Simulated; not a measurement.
Species: Fr. Configuration: [Xe] 4f14 5d10 6s1 6p6 7s1 6d1 (not the ground configuration).

Method: scalar-relativistic Kohn-Sham, LDA (Slater exchange, Perdew-Wang correlation), spin-polarised, spherical densities, finite nucleus; open shells are filled with parallel spins first (spin-orbit coupling, left out, can overturn this in heavy ions); Fermi nuclear charge, rms radius 5.6951 fm; computed with a radial shooting solver on a logarithmic mesh with Libxc functionals.

Energy parts (hartree):
total: -24234.8596
kinetic: 27868.3472
electron-nucleus: -60846.3576
Hartree: 9158.2697
exchange-correlation: -415.1189

Orbitals (lengths in bohr, moments of r in powers of bohr):
\begin{tabular}{lrrr}
orbital & occ. & eigenvalue (hartree) & <r> \\ \hline
1s up & 1 & -3720.405 & 0.01481 \\
1s down & 1 & -3720.403 & 0.01481 \\
2s up & 1 & -680.8958 & 0.06226 \\
2s down & 1 & -680.8943 & 0.06226 \\
2p up & 3 & -576.1406 & 0.05720 \\
2p down & 3 & -576.1392 & 0.05720 \\
3s up & 1 & -168.0983 & 0.1606 \\
3s down & 1 & -168.0968 & 0.1606 \\
3p up & 3 & -138.5607 & 0.1636 \\
3p down & 3 & -138.5593 & 0.1636 \\
3d up & 5 & -110.5900 & 0.1484 \\
3d down & 5 & -110.5886 & 0.1484 \\
4s up & 1 & -40.78100 & 0.3505 \\
4s down & 1 & -40.77880 & 0.3505 \\
4p up & 3 & -31.10574 & 0.3754 \\
4p down & 3 & -31.10334 & 0.3754 \\
4d up & 5 & -20.59604 & 0.3916 \\
4d down & 5 & -20.59338 & 0.3916 \\
4f up & 7 & -9.17909 & 0.3972 \\
4f down & 7 & -9.17631 & 0.3971 \\
5s up & 1 & -8.33676 & 0.7494 \\
5s down & 1 & -8.33100 & 0.7492 \\
5p up & 3 & -5.46596 & 0.8470 \\
5p down & 3 & -5.45853 & 0.8463 \\
5d up & 5 & -2.30667 & 1.032 \\
5d down & 5 & -2.29363 & 1.029 \\
6s up & 1 & -1.20563 & 1.729 \\
6s down & 0 & -1.17540 & 1.729 \\
6p up & 3 & -0.57673 & 2.174 \\
6p down & 3 & -0.54645 & 2.172 \\
7s up & 1 & -0.12648 & 4.796 \\
7s down & 0 & -0.09611 & 4.987 \\
6d up & 1 & -0.05567 & 4.381 \\
7p up & 0 & -0.04269 & 6.847 \\
6d down & 0 & -0.02687 & 4.802 \\
7p down & 0 & -0.02355 & 7.878 \\
\end{tabular}

The highest occupied level is 6d up at -1.515 eV. The configuration is held as typed, so some empty levels lie below it. The spin density at the nucleus is 789.5 e/bohr^3 (1s 2.3, 2s 0.5, 3s 0.1, 4s -0.2, 5s -1.4, 6s 712.8, 7s 75.4). Summed over all electrons, <r^2> = 108.8 bohr^2, which gives a Langevin (diamagnetic) susceptibility term of -86.1 x 10^-6 cm^3/mol.

The calculation behind this took 0.34 s on one thread (processor not recorded).
